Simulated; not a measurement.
P3+, 12 electrons, occupied as [Ne] 3s2. All-electron calculation, scalar-relativistic Kohn-Sham, BLYP, spin-polarised, spherical densities, finite nucleus; Fermi nuclear charge, rms radius 3.1889 fm. Program: a radial shooting solver on a logarithmic mesh with Libxc functionals.

Local quantities along the radius. ELF = 1/(1 + alpha^2) is the electron localisation function; alpha = (tau - tau_W)/tau_unif compares the Pauli kinetic energy density with that of the uniform gas (summed over spins). tau is taken from the large components.

```
   r/bohr * ELF (the largest magnitude, 1, reaches the edge; | marks zero)
  0.00539 |                                                      *
 0.006853 |                                                      *
 0.008642 |                                                      *
  0.01099 |                                                      *
  0.01397 |                                                      *
  0.01775 |                                                      *
  0.02257 |                                                      *
  0.02869 |                                                      *
  0.03618 |                                                      *
    0.046 |                                                      *
  0.05848 |                                                      *
  0.07434 |                                                     *
   0.0945 |                                                *
   0.1201 |                               *
   0.1515 |              *
   0.1926 |           *
   0.2448 |                       *
   0.3113 |                                       *
   0.3957 |                                              *
    0.503 |                                               *
   0.6395 |                                         *
   0.8064 |                   *
    1.025 |    *
    1.303 |              *
    1.657 |                                                  *
    2.106 |                                                      *
    2.677 |                                                      *
    3.377 |                                                      *
    4.293 |                                                      *
    5.457 |                                                      *
```

On this mesh the ELF has minima near r = 0.17, 1.0 bohr, which separate the shells, and maxima near 0.45 (0.87).

Self-consistent cycle (total energy in hartree, residual of the potential): 1: -338.263856, 5e+00; 2: -339.309231, 3e+00; 3: -339.930982, 2e-01; 4: -339.933571, 1e-01; 5: -339.934966, 3e-02; 6: -339.935080, 3e-04; 7: -339.935080, 2e-04; 8: -339.935080, 2e-04; 9: -339.935080, 6e-05; 10: -339.935080, 3e-05; 11: -339.935080, 2e-05; 12: -339.935080, 7e-07; 13: -339.935080, 2e-07; 14: -339.935080, 9e-09; 15: -339.935080, 3e-08; 16: -339.935080, 2e-08; 17: -339.935080, 5e-09; 18: -339.935080, 5e-09; 19: -339.935080, 1e-09.

Run time: the calculation behind this took 0.12 s of wall time on one thread (processor not recorded).
